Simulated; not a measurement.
All-electron atom: the mendelevium ion Md2+ in [Rn] 5f13. Calculated with a radial shooting solver on a logarithmic mesh with Libxc functionals: scalar-relativistic Kohn-Sham, PBE, spin-polarised, spherical densities, finite nucleus; open shells are filled with parallel spins first (spin-orbit coupling, left out, can overturn this in heavy ions); Fermi nuclear charge, rms radius 5.89 fm (estimated from 0.836 A^(1/3) + 0.57 fm).

Unscreened Slater integrals over Kohn-Sham orbitals (cm^-1). They are taken over the spin-up orbitals.

| integral | value |
|---|---|
| F0(5f,5f) | 187320 |
| F2(5f,5f) | 91783 |
| F4(5f,5f) | 59654 |
| F6(5f,5f) | 43722 |
| F0(5f,6p) | 143800 |
| F2(5f,6p) | 61384 |
| G2(5f,6p) | 39222 |
| G4(5f,6p) | 28861 |
| F0(5f,6s) | 170010 |
| G3(5f,6s) | 51687 |
| F0(6p,6p) | 125890 |
| F2(6p,6p) | 68595 |
| F0(6p,6s) | 139380 |
| G1(6p,6s) | 83797 |
| F0(6s,6s) | 160670 |

Derived for the open shells (J is the average intra-shell exchange parameter used in DFT+U). 5f: F4/F2 = 0.650, F6/F2 = 0.476, J = (286 F2 + 195 F4 + 250 F6)/6435 = 7586 cm^-1.

Cost: the run behind this took 0.34 s of wall time on one thread (processor not recorded).
